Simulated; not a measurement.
Reaction (isomerisation): `Cl[SiH2]C[SiH2]Cl` → `C[SiH2][SiH](Cl)Cl`

Computed with an electronic-structure code on PBE0-D4/def2-TZVP structures; ΔE is electronic, products minus reactants. CCSD(T)/CBS is the MP2 limit (def2-TZVPP, def2-QZVPP) plus CCSD(T) − MP2 in def2-TZVPP, frozen cores. DFT in def2-TZVPP. HSE06 is defined as in plane-wave codes. One conformer a species, not always the lowest.

CCSD(T)/CBS gives +10.8 kJ/mol.

Task: Another level gave +7.5 kJ/mol. Which?
A. r2SCAN0-D4/def2-TZVPP
B. revPBE-D4/def2-TZVPP
C. CCSD/def2-TZVPP
D. HSE06/def2-TZVPP

Result: A. r2SCAN0-D4 7.5, revPBE-D4 -5.3, CCSD/def2-TZVPP 14.1, HSE06 1.6 kJ/mol.

Largest T1 diagnostic among the species: 0.010.

The D4 term adds −3.0 kJ/mol with B3LYP and −1.8 kJ/mol with PBE0; it sums over pairs of atoms, weighted by their polarisabilities, and B3LYP, whose exchange is more repulsive, gets the larger term. From PBE to PBE0 (25 % exact exchange), in def2-TZVPP and without D4, ΔE moves by +6.1 kJ/mol.

B3LYP here is the variant with VWN-RPA as its local correlation; programs differ in this.

CCSD(T)/CBS has its own doubt, a few kJ/mol and more with outer-core shells, so smaller differences from it don't rank the levels.

Wall times of runs on species here (11 atoms): revPBE-D4/def2-TZVPP single point (2 runs), 1.5 to 6.5 s each on 2 to 4 threads; PBE0-D4/def2-TZVP vibrational analysis (2 runs), 90 s to 1.8 min each on 2 to 4 threads, plus one NVIDIA H100 GPU for one of the runs. The processor wasn't recorded. Some GPUs were shared, and the program was a development build.
